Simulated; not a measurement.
Results of a calculation; reference values are marked as such.
Effect of the nuclear size on neutral einsteinium, [Rn] 5f11 7s2. Code: a radial shooting solver on a logarithmic mesh with Libxc functionals. Model: Dirac Kohn-Sham, LDA (Slater exchange, Perdew-Wang correlation), spin-unpolarised, spherical densities, finite nucleus; open shells fill j = l - 1/2 first; Fermi nuclear charge, rms radius 5.85 fm. The rms radius is varied about that value; shifts are against it.

| rms radius (fm) | total energy shift (eV) | density at nucleus (e/bohr^3) | 1s1/2 shift (meV) | 2s1/2 shift (meV) | 6s1/2 shift (meV) | 6p1/2 shift (meV) | 7s1/2 shift (meV) | 5f7/2 shift (meV) | 7p1/2 (empty) shift (meV) |
|---|---|---|---|---|---|---|---|---|---|
| 4.7623 | -248 | 1.281e+07 | -93800 | -17100 | -57.1 | -0.098 | -2.56 | 8.05 | 1.66 |
| 5.558 | -68.3 | 1.154e+07 | -25800 | -4710 | -15.7 | -0.032 | -0.703 | 2.22 | 0.457 |
| 5.8505 | 0 | 1.115e+07 | 0.000 | 0.000 | 0.000 | 0.000 | 0.000 | 0.000 | 0.000 |
| 6.3244 | 113 | 1.058e+07 | 42800 | 7790 | 26.0 | 0.061 | 1.16 | -3.67 | -0.756 |
| 6.6286 | 187 | 1.025e+07 | 70800 | 12900 | 43.0 | 0.106 | 1.92 | -6.07 | -1.25 |

Slopes of the eigenvalues against <r^2> in GHz/fm^2, as finite differences over the two radii next to the reference (eigenvalue slopes, not the field-shift constants of lines): 1s1/2 1820000, 2s1/2 332000, 6s1/2 1110, 6p1/2 2.47, 7s1/2 49.6, 5f7/2 -156, 7p1/2 (empty) -32.2.

Timing: 5 timed runs behind this took 0.21 s of wall time each, on one thread (processor not recorded).
